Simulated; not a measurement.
InEt2(NH2) (C4H12InN), relaxed as a singlet with RKS B3LYP-D4/def2-SVP, starting from the GFN2-xTB geometry. Force threshold 0.02 eV/Å.

In the def2 sets In takes a core potential; there is no spin–orbit coupling.

Start:

| atom | x (Å) | y (Å) | z (Å) |
| --- | --- | --- | --- |
| C1 | -0.0678 | -0.1219 | -1.9887 |
| C2 | -1.2928 | 0.4340 | -2.6954 |
| C3 | 0.9607 | -0.6747 | 2.0182 |
| C4 | 2.4144 | -0.2397 | 1.9156 |
| In5 | -0.3530 | -0.0422 | 0.2687 |
| N6 | -2.2800 | 0.3657 | 0.8718 |
| H7 | 0.0912 | -1.1701 | -2.2520 |
| H8 | 0.8312 | 0.4347 | -2.2603 |
| H9 | -1.1935 | 0.3453 | -3.7798 |
| H10 | -2.1896 | -0.1072 | -2.3897 |
| H11 | -1.4331 | 1.4894 | -2.4546 |
| H12 | 0.8913 | -1.7630 | 2.0921 |
| H13 | 0.4866 | -0.2466 | 2.9051 |
| H14 | 2.9839 | -0.5932 | 2.7789 |
| H15 | 2.8801 | -0.6458 | 1.0168 |
| H16 | 2.4956 | 0.8477 | 1.8800 |
| H17 | -2.3797 | 0.7400 | 1.8090 |
| H18 | -2.8455 | 0.9475 | 0.2644 |

**Question.** Estimate the energy that the relaxation releases and the steps that it takes.

**Answer.** 3.3 kcal/mol, in 21 steps; 58 s on 4 threads of Arm Neoverse V2 on a shared host. The force fell under the threshold at step 15, but the optimiser went on. No frequencies were taken in this run, so the end may be a saddle point.

**Question.** Does the start keep its bonding?

**Answer.** By distances, no bond broke or formed. The bond that changes most is C3–In5, from 2.28 to 2.19 Å (atoms count from 1).

**Question.** Predict the relaxed structure.

**Answer.** 
```xyz
18

C    -0.043   -0.040   -1.858
C    -1.279    0.404   -2.644
C     0.938   -0.597    2.014
C     2.433   -0.334    1.813
In   -0.348   -0.061    0.318
N    -2.232    0.552    0.825
H     0.275   -1.053   -2.154
H     0.817    0.621   -2.060
H    -1.098    0.403   -3.734
H    -2.143   -0.257   -2.462
H    -1.595    1.425   -2.372
H     0.753   -1.668    2.211
H     0.550   -0.051    2.890
H     3.026   -0.638    2.695
H     2.838   -0.886    0.948
H     2.645    0.735    1.639
H    -2.589    0.625    1.773
H    -2.950    0.818    0.158
```
Bond lengths: 2 × C–C 1.53 Å; 2 × C–In 2.19 to 2.20 Å; 1 × In–N 2.05 Å; 10 × C–H 1.10 to 1.11 Å; 2 × H–N 1.02 Å.
